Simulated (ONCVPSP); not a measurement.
## Pseudopotentials across the periodic table

Generated with ld1.x 7.5 (TM, RRKJ, ultrasoft, PAW), atompaw 4.2 or ONCVPSP 4.0.1. The cutoff is in Ry: for ld1.x and atompaw files where the sum of valence levels is converged to 10 mRy in a Bessel basis, for ONCV files where the hardest occupied wave has 1 mHa per electron of residual kinetic energy. The error is the largest all-electron minus pseudo excitation energy over each file’s own test configurations (ionisations up to +4, promotions, holes and added fractions of an electron), all of which were solved. The labels leave out finer settings (local radius, basis sizes, second energies), which also bear on the numbers. Spin-polarised tests are not counted. The rows are a selection from randomly drawn settings: files with unsolved tests, undetermined cutoffs or missed reference levels are left out.

A true bound ghost makes a file unfit for plane-wave use even where its test errors are small: the radial tests pick states by their node count and pass the ghost by.

```tsv
element	potential	cutoff (Ry)	largest error (meV)	bound ghosts
Li	ONCV, PBEsol, scalar-relativistic, rc 0.90/0.95/0.95 (spd), local smoothed, core correction no, reference 1s2 2s1, qcut 17.2/8.9/9.5, projectors 2/2/2	140	+280	none
Nb	ONCV, PBE, scalar-relativistic, rc 1.50/2.05/2.30 (spd), local smoothed, core correction yes, reference 4s2 4p6 4d4 5s0.5, qcut 7.8/5.2/7.9, projectors 2/2/3	44	-0.8	none
Ba	ONCV, PBEsol, fully relativistic, rc 2.35/2.70/2.45 (spd), local smoothed, core correction yes, reference 5s2 5p6 6s2, qcut 4.8/5.3/4.4, projectors 2/1/2	17	+45	none
Os	ONCV, LDA (Perdew-Wang 92), scalar-relativistic, rc 1.40/1.30/2.55/2.40 (spdf), local smoothed, core correction yes, reference 5s2 5p6 5d6 6s2, qcut 9.2/6.7/6.4/5.3, projectors 2/2/1/1	122	-24	none
Au	ONCV, PBEsol, non-relativistic, rc 1.90/1.70/1.30/1.95 (spdf), local d, core correction yes, reference 5s2 5p6 5d10 6s1, qcut 6.9/10.1/8.7/6.3, projectors 2/2/0/2	67	-13	none
Au	ONCV, PBE, non-relativistic, rc 1.65/1.55/1.55/0.60 (spdf), local smoothed, core correction yes, reference 4f14 5s2 5p6 5d9, qcut 5.7/7.2/5.8/33.8, projectors 1/1/2/2	833	+528	s, p, d
Hg	ONCV, PBE, fully relativistic, rc 1.20/1.65/1.35 (spd), local smoothed, core correction yes, reference 5s2 5p6 5d10 6s2, qcut 8.2/7/6, projectors 2/2/3	65	-9.3	s
Pu	ONCV, PBE, scalar-relativistic, rc 2.45/2.45/3.80/1.65 (spdf), local smoothed, core correction no, reference 5f5 6s2 6p6 6d1 7s2, qcut 5.3/6.3/3.5/9.6, projectors 3/2/3/2	78	-64	none
```

Task: Fill in the row for Gd: ONCV, PBEsol, scalar-relativistic, rc 2.30/1.90/2.10/0.80 (spdf), local f, core correction yes, reference 4f7 5s2 5p6 5d1 6s0.5, qcut 6.2/5.7/4.1/18.9, projectors 2/2/2/0.

Result: cutoff 326 Ry, largest error -70 meV, bound ghosts: s, p, d.

Cost: 9 timed runs behind this took 4.2 to 11 s of wall time each (median 6.8 s), on one thread (processor not recorded).
